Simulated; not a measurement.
Values are calculated unless marked as measured or tabulated.
The fermium ion Fm2+, 98 electrons, occupied as [Xe] 4f14 5d10 5f12 6s1 6p6 7s1 (not the ground configuration). Code: a radial shooting solver on a logarithmic mesh with Libxc functionals. Model: Dirac Kohn-Sham, PBEsol, spin-unpolarised, spherical densities, point nucleus; open shells are shared between the two j in proportion to 2j + 1.

Unscreened Slater integrals over Kohn-Sham orbitals (cm^-1). Large and small components are both included. Empty in this configuration: 6d3/2.

integral          value
F0(7s1/2,7s1/2)   63950
F0(7s1/2,5f7/2)   80437
G3(7s1/2,5f7/2)  4974.3
F0(7s1/2,5f5/2)   80673
G3(7s1/2,5f5/2)  4675.4
F0(7s1/2,6p3/2)   76814
G1(7s1/2,6p3/2)   10873
F0(7s1/2,6d3/2)   70663
G2(7s1/2,6d3/2)   26536
F0(5f7/2,5f7/2)  182640
F2(5f7/2,5f7/2)   89936
F4(5f7/2,5f7/2)   58530
F6(5f7/2,5f7/2)   42915
F0(5f7/2,5f5/2)  185440
F2(5f7/2,5f5/2)   91404
F4(5f7/2,5f5/2)   59533
G2(5f7/2,5f5/2)   91249
G4(5f7/2,5f5/2)   59452
G6(5f7/2,5f5/2)   43614
F0(5f7/2,6p3/2)  138510
F2(5f7/2,6p3/2)   58661
G2(5f7/2,6p3/2)   36398
G4(5f7/2,6p3/2)   27049
F0(5f7/2,6d3/2)  103390
F2(5f7/2,6d3/2)   33024
G3(5f7/2,6d3/2)   14025
G5(5f7/2,6d3/2)   10532
F0(5f5/2,5f5/2)  188350
F2(5f5/2,5f5/2)   93022
F4(5f5/2,5f5/2)   60658
F0(5f5/2,6p3/2)  139600
F2(5f5/2,6p3/2)   57990
G2(5f5/2,6p3/2)   34596
G4(5f5/2,6p3/2)   25923
F0(5f5/2,6d3/2)  103840
F2(5f5/2,6d3/2)   32171
G1(5f5/2,6d3/2)   17207
G3(5f5/2,6d3/2)   13033
F0(6p3/2,6p3/2)  120740
F2(6p3/2,6p3/2)   66013
F0(6p3/2,6d3/2)   96426
F2(6p3/2,6d3/2)   46939
G1(6p3/2,6d3/2)   54154
G3(6p3/2,6d3/2)   33657
F0(6d3/2,6d3/2)   83324
F2(6d3/2,6d3/2)   44035

Cost: the calculation behind this took 0.33 s on one thread (processor not recorded).
